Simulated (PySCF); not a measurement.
# Ionisation energy of Po by level of theory

Po [Xe] 4f14 5d10 6s2 6p4 (3P) → Po⁺ [Xe] 4f14 5d10 6s2 6p3 (4S), as a difference of total energies. Calculation: PySCF 2.14, in x2c-TZVPPall with one added diffuse shell each of s, p, d, f type (12s8p7d4f, 99 functions); scalar relativity by spin-free X2C-1e. Correlated levels: valence: [Xe] 4f14 5d10 frozen; valence and next inner shell: [Kr] 4d10 4f14 frozen. The calculations carry no spin-orbit coupling.

Problem. Order these methods by the ionisation energy they give, lowest first.
A. UHF
B. BLYP
C. PW91
D. LDA

Solution. A (7.297 eV), B (8.379 eV), C (8.399 eV), D (8.650 eV).

Spin-orbit coupling is strong in these open shells (close to jj coupling). The scalar numbers leave it out and a first-order estimate fails, so it can dominate the gap to the real levels.

Errors of the correlated levels include the incompleteness of this basis and the frozen core.

For comparison: 8.418 eV (measured; NIST Atomic Spectra Database, ionization energies).
